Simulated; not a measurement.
Basis-set extrapolation for CH8AlClSi2 (PBE0-D4/def2-TZVP geometry, frozen core, the Gaussian-basis code of the program). Multiplicity 1, RHF reference.

```csv
,def2-TZVPP,def2-QZVPP
HF,-1321.850035,-1321.889540
MP2 correlation,-0.698799,-0.753742
CCSD(T) correlation,-0.810320,not run
```

Energies in hartree. Use E(X) = E(∞) + A·exp(−7.88·√X) for Hartree–Fock and E(X) = E(∞) + B·X^(−2.97) for correlation, with X = 3 and 4, and add CCSD(T) minus MP2 of the smaller set to the MP2 limit.

Problem. What is the CCSD(T) energy at the basis-set limit?

Solution. HF limit: -1321.889540 + (-0.039505) × 0.13774 = -1321.89498. MP2 limit: -0.753742 + (-0.054943) × 0.74074 = -0.79444. Higher-order term: -0.810320 − (-0.698799) = -0.11152. Total: -1322.80094 hartree, 3.83 eV below CCSD(T)/def2-TZVPP.

Wall times of runs on this molecule (13 atoms): PBE0-D4/def2-TZVPP single point, 4.9 s; CCSD(T)/def2-TZVPP single point, 11 min. They ran on 4 threads of Arm Neoverse V2. The hosts were shared with other jobs. The program was a development build.
